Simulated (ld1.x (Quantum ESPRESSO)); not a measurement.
# Cutoff test, H (Z = 1), PAW

```json
{
 "Element": "hydrogen (H)",
 "Generator": "ld1.x (Quantum ESPRESSO) 7.5",
 "Type": "PAW",
 "Functional": "LDA (PZ)",
 "Relativity": "scalar-relativistic",
 "Frozen core": "none",
 "Valence charge": "1",
 "Reference configuration": "1s1",
 "Partial waves": "1s (bound): rcut 0.80, rcutus 1.00 bohr; 1s channel at 1.35 Ry: rcut 0.80, rcutus 1.00 bohr; 2p channel at 0.45 Ry: rcut 0.65, rcutus 0.85 bohr",
 "Local potential": "all-electron potential smoothed inside 0.90 bohr (lloc = -1)",
 "Core correction": "none",
 "Augmentation charge": "PSQ, radius 0.45 bohr"
}
```

The pseudo-atom Hamiltonian at the reference potential is diagonalised in spherical Bessel functions j_l(qr) that vanish at 20 bohr, with q² up to the cutoff. All-electron valence levels (Ry): 1s -0.4673.

Q: How do the lowest levels (Ry) of each channel move with the cutoff, and are there ghosts?

A:

```csv
cutoff (Ry),s #1,p #1,d #1,d #2,f #1,Σ f·Δε (mRy)
8,-0.4238,0.0306,0.0775,0.1862,0.1194,43.5
12,-0.4455,0.0305,0.0775,0.1862,0.1194,21.8
18,-0.4592,0.0305,0.0775,0.1862,0.1194,8.2
25,-0.4640,0.0305,0.0775,0.1862,0.1194,3.3
35,-0.4667,0.0305,0.0775,0.1862,0.1194,0.7
45,-0.4672,0.0305,0.0775,0.1862,0.1194,0.1
400,-0.4673,0.0305,0.0775,0.1862,0.1194,0.0
```

Result: no extra level below or beside the all-electron valence levels (s, p, d, f tested); 10 mRy is reached at 18 Ry and 1 mRy at 35 Ry.

Timing: the calculation behind this took 0.47 s (wall time) on one thread (processor not recorded).
